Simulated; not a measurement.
The gradient vanishes at this geometry of WO2(OH)2.

```xyz
7

W      0.1789     0.0000     0.3608
O      0.2003     0.0000     2.0656
O      1.7845     0.0000    -0.2089
O     -0.7114     1.5486    -0.2319
H     -0.3705     2.1722    -0.8767
O     -0.7114    -1.5486    -0.2319
H     -0.3705    -2.1722    -0.8767
```
Charge 0, spin multiplicity 1.

Problem. Minimum or saddle, according to PBE0/def2-TZVP with def2 ECPs, restricted?

Solution. Minimum. Vibrational wavenumbers (cm⁻¹): 202, 206, 215, 244, 259, 280, 360, 601, 612, 742, 743, 1012 (the lowest ones). Another start of this set ends 0.020 eV lower at this level (tetrahedral; that end against this one: another conformation or arrangement; C2). Spin–orbit coupling is left out, which matters for heavy atoms.
